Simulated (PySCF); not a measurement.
## Vertical ionisation of several complexes

Computed with PySCF 2.14.0, PBE0, def2-SVP on the ligands and scalar-relativistic core potentials on the metal (def2; Stuttgart 1997 for actinides; CRENBL for Ra), no spin-orbit coupling, vacuum. One electron is taken off at the relaxed geometry; the lower of the one or two spin states computed is given. Charges are Mulliken's.

The compounds:

| compound | state | point group | M–first ligand (Å) |
| --- | --- | --- | --- |
| [Ac(CO)]3+ | singlet | C∞v | 2.815 |
| [Y(H2O)]3+ | singlet | C2v | 2.136 |
| [Bi(H2O)]3+ | singlet | C2v | 2.184 |
| [Lu(HCN)]3+ | singlet | C∞v | 2.106 |
| [Y(NH3)3]3+ | singlet | C3 | 2.360 |
| [Y(PH3)]3+ | singlet | C3v | 2.855 |

(1) Order them by vertical ionisation energy, lowest first.
A. [Bi(H2O)]3+
B. [Y(H2O)]3+
C. [Ac(CO)]3+
D. [Y(NH3)3]3+
E. [Y(PH3)]3+
F. [Lu(HCN)]3+

(2) What are the other results?

One start shape was tried for each compound. Distances are means of the shortest metal–ligand contacts. Open shells may have lower solutions than those found. Not shown here to be minima: [Y(NH3)3]3+. Where the spin on M lies well between 0 and 1 the hole is shared, which such functionals overdo.

Results:

(1) D (26.93 eV), E (27.05 eV), C (30.24 eV), F (30.60 eV), B (31.80 eV), A (32.16 eV).

(2) 
```csv
compound,ionisation energy (eV),−ε(HOMO) (eV),state after,change of charge on M (e),spin on M after (e)
[Ac(CO)]3+,30.24,27.22,doublet,0.24,0.05
[Y(H2O)]3+,31.80,28.60,doublet,0.29,0.00
[Bi(H2O)]3+,32.16,29.39,doublet,0.33,-0.01
[Lu(HCN)]3+,30.60,27.70,doublet,0.27,-0.01
[Y(NH3)3]3+,26.93,24.81,doublet,0.14,0.06
[Y(PH3)]3+,27.05,24.54,doublet,0.40,0.29
```

Cost: 19 timed runs behind this (inputs of 3 to 13 atoms) took 0.5 s to 2.7 min of wall time each (median 5 s), on 2 threads of various Arm Neoverse and Intel Xeon processors. The hosts were shared, so the times are rough.
